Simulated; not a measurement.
Two structures of CH₈O₂Si, closed shell, reached by relaxing down either side of one saddle point (PBE0-D4/def2-TZVP). Energies are electronic, without zero-point energy. Basis: def2-TZVPP and def2-QZVPP; cores frozen in the correlated methods. Extrapolation: Hartree–Fock as exp(−7.88 √X), correlation as X^−2.97. First:

```
atom    x (Å)    y (Å)    z (Å)
 Si1   1.0637  -0.0507  -0.9643
  O2   1.1295   1.2901  -0.0171
  H3  -0.2372  -0.1601  -1.6627
  H4   1.3099  -1.1653  -0.0209
  O5   2.1651  -0.0404  -2.1822
  H6  -1.0777   0.3434   1.5442
  C7  -1.8834  -0.3833   1.4422
  H8   0.8949   2.1285  -0.4180
  H9   3.0926  -0.0808  -1.9445
 H10  -1.4609  -1.3851   1.3637
 H11  -2.4620  -0.1632   0.5450
 H12  -2.5345  -0.3332   2.3146
```

Second:

Si1  (0.047, -1.118, -0.702)
O2  (1.302, 2.235, 0.703)
H3  (-0.251, -1.914, -1.921)
H4  (1.165, -1.785, 0.034)
O5  (0.492, 0.369, -1.233)
H6  (0.929, 3.110, 0.569)
C7  (-1.445, -1.072, 0.418)
H8  (2.254, 2.359, 0.735)
H9  (0.769, 1.013, -0.563)
H10  (-1.722, -2.083, 0.729)
H11  (-2.303, -0.624, -0.089)
H12  (-1.238, -0.489, 1.320)
(Å)

Problem. Which bonds change from the first to the second?

Solution. SiH₄O₂ ([OH][SiH2][OH]) + CH₄ → CH₆OSi ([CH3][SiH2][OH]) + H₂O; bonds formed: Si1–C7, O2–H6; bonds broken: Si1–O2, H6–C7.

Problem. Give the saddle point's structure and its height above each. (To be estimated.)

Solution. By the calculation: 3.091 eV above the first and 2.145 eV above the second (CCSD(T) at an estimated basis limit (MP2 extrapolated from triple and quadruple zeta, plus CCSD(T) − MP2 in triple zeta)).
| atom | x (Å) | y (Å) | z (Å) |
| --- | --- | --- | --- |
| Si1 | 0.4354 | -0.4062 | -0.5426 |
| O2 | 0.7515 | 1.1800 | 0.4521 |
| H3 | -0.5873 | -0.8338 | -1.5298 |
| H4 | 1.1142 | -1.4463 | 0.2632 |
| O5 | 1.5248 | 0.0802 | -1.7229 |
| H6 | -0.2306 | 0.7736 | 0.7932 |
| C7 | -1.2751 | -0.3062 | 0.8098 |
| H8 | 0.7029 | 1.9864 | -0.0748 |
| H9 | 2.4001 | 0.3265 | -1.4167 |
| H10 | -1.3184 | -1.3983 | 0.8143 |
| H11 | -2.1594 | 0.0620 | 0.2850 |
| H12 | -1.3580 | -0.0178 | 1.8689 |

T1 diagnostic: at most 0.012.

Labels in which every atom is bracketed show which atoms are joined, not bond orders.

For scale, one of the runs: CCSD(T)/def2-TZVPP, 247 basis functions, launched by `dft run in.yaml --threads 4 --pin off --events-out ev --progress --plain --max-ram 9574MiB`. The run took 2.5 min on 4 CPU threads of an Intel Xeon (shared host), with 5.2 GiB of host memory at its peak.
